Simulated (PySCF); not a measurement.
C4H9Cl, charge +2, triplet, at a GFN2-xTB geometry of the parent state (a state made from the parent by changing its charge; the spin is typed, not shown lowest); B3LYP/6-31G (PySCF).

Input for PySCF:
```python
from pyscf import gto, scf, dft

mol = gto.Mole()
mol.atom = '''
    C    -0.358037    1.429191   -0.663454
    C    -0.012412   -0.074501   -0.331390
    C     1.313571   -0.408228   -0.972574
    C    -1.177419   -0.934075   -0.761056
    Cl    0.127685   -0.021096    1.451272
    H    -0.461406    1.483310   -1.746262
    H    -1.290776    1.725600   -0.192537
    H     0.439928    2.090951   -0.339497
    H     2.113531    0.259249   -0.655723
    H     1.620463   -1.419981   -0.697755
    H     1.228264   -0.357292   -2.055882
    H    -1.295876   -0.890136   -1.841550
    H    -2.115399   -0.633475   -0.296632
    H    -1.003590   -1.973917   -0.474938
'''
mol.basis = '6-31g'
mol.charge = 2
mol.spin = 2
mol.verbose = 4
mol.build()

mf = dft.ROKS(mol)
mf.xc = 'b3lyp'
mf.kernel()
mf.analyze()
```

The log (banner, timings and long lists left out):

```
PySCF version 2.14.0

[INPUT] verbose = 4
[INPUT] num. atoms = 14
[INPUT] num. electrons = 48
[INPUT] charge = 2
[INPUT] spin (= nelec alpha-beta = 2S) = 2
[INPUT] symmetry False subgroup None
[INPUT] Mole.unit = angstrom
[INPUT] Symbol           X                Y                Z      unit          X                Y                Z       unit  Magmom
[...]
nuclear repulsion = 242.256418066304
number of shells = 45
number of NR pGTOs = 170
number of NR cGTOs = 67
basis = 6-31g
ecp = {}

******** <class 'pyscf.dft.roks.ROKS'> ********
method = ROKS
initial guess = minao
damping factor = 0
level_shift factor = 0
DIIS = <class 'pyscf.scf.diis.CDIIS'>
diis_start_cycle = 1
diis_space = 8
diis_damp = 0
SCF conv_tol = 1e-09
SCF conv_tol_grad = None
SCF max_cycles = 50
direct_scf = True
direct_scf_tol = 1e-13
num. doubly occ = 23  num. singly occ = 2
XC library pyscf.dft.libxc version 7.1.2
    S. Lehtola, C. Steigemann, M. J. T. Oliveira, and M. A. L. Marques,  SoftwareX 7, 1–5 (2018)
XC functionals = b3lyp
    P. J. Stephens, F. J. Devlin, C. F. Chabalowski, and M. J. Frisch,  J. Phys. Chem. 98, 11623 (1994)
radial grids:
    Treutler-Ahlrichs [JCP 102, 346 (1995); DOI:10.1063/1.469408] (M4) radial grids

becke partition: Becke, JCP 88, 2547 (1988); DOI:10.1063/1.454033
pruning grids: <function nwchem_prune>
grids dens level: 3
symmetrized grids: False
atomic radii adjust function: <function treutler_atomic_radii_adjust>
small_rho_cutoff = 0
Set gradient conv threshold to 3.16228e-05
tot grids = 163624
init E= -618.262102178533
[...]
cycle= 1 E= -616.844994940114  delta_E= 1.42  |g|= 0.58  |ddm|= 2.32
[...]
cycle= 2 E= -616.217677755317  delta_E= 0.627  |g|= 1.36  |ddm|= 2.08
[...]
cycle= 3 E= -616.958923080708  delta_E= -0.741  |g|= 0.245  |ddm|= 1.68
[...]
cycle= 4 E= -616.838210757359  delta_E= 0.121  |g|= 0.517  |ddm|= 1.06
[...]
cycle= 5 E= -616.984663993946  delta_E= -0.146  |g|= 0.0864  |ddm|= 0.889
[...]
cycle= 6 E= -616.988042144593  delta_E= -0.00338  |g|= 0.0609  |ddm|= 0.266
[...]
cycle= 7 E= -616.989835554791  delta_E= -0.00179  |g|= 0.0159  |ddm|= 0.114
[...]
cycle= 8 E= -616.990201004981  delta_E= -0.000365  |g|= 0.00754  |ddm|= 0.0637
[...]
cycle= 9 E= -616.990278626119  delta_E= -7.76e-05  |g|= 0.00288  |ddm|= 0.0256
[...]
cycle= 10 E= -616.990308666343  delta_E= -3e-05  |g|= 0.00115  |ddm|= 0.0203
[...]
cycle= 11 E= -616.990313495212  delta_E= -4.83e-06  |g|= 0.000732  |ddm|= 0.0121
[...]
cycle= 12 E= -616.990313748951  delta_E= -2.54e-07  |g|= 0.000396  |ddm|= 0.00167
[...]
cycle= 13 E= -616.99031381355  delta_E= -6.46e-08  |g|= 6.78e-05  |ddm|= 0.000828
[...]
cycle= 14 E= -616.990313816585  delta_E= -3.03e-09  |g|= 8.82e-05  |ddm|= 0.000621
[...]
cycle= 15 E= -616.990313820014  delta_E= -3.43e-09  |g|= 3.05e-05  |ddm|= 0.000154
[...]
cycle= 16 E= -616.9903138212  delta_E= -1.19e-09  |g|= 1.16e-05  |ddm|= 0.000165
[...]
cycle= 17 E= -616.990313821214  delta_E= -1.38e-11  |g|= 9.49e-06  |ddm|= 3.34e-05
[...]
Extra cycle  E= -616.99031382046  delta_E= 7.54e-10  |g|= 4.15e-05  |ddm|= 8.97e-05
converged SCF energy = -616.99031382046
**** SCF Summaries ****
Total Energy =                        -616.990313820460187
Nuclear Repulsion Energy =             242.256418066303695
One-electron Energy =                -1303.292607467056996
Two-electron Energy =                  444.045875580293171
Two-electron Coulomb Energy =          496.714818957313696
DFT Exchange-Correlation Energy =      -52.668943377020533
HOMO-LUMO gap [eV] =                     8.231420834129704
**** MO energy ****
                Roothaan           | alpha              | beta
[...]
 ** Mulliken pop on meta-lowdin orthogonal AOs  **
 ** Mulliken pop  **
 ** Mulliken atomic charges  **
charge of    0C =     -0.23549
charge of    1C =      0.14831
charge of    2C =     -0.27581
charge of    3C =     -0.27579
charge of    4Cl =      0.71463
charge of    5H =      0.21507
charge of    6H =      0.20035
charge of    7H =      0.20035
charge of    8H =      0.20041
charge of    9H =      0.23219
charge of   10H =      0.22159
charge of   11H =      0.22159
charge of   12H =      0.20041
charge of   13H =      0.23220

WARN: System has nonzero charge 2; the dipole moment is origin-dependent.
Location of origin: [0. 0. 0.]

Dipole moment(X, Y, Z, Debye): -0.08370, -0.28203, -1.68661
```
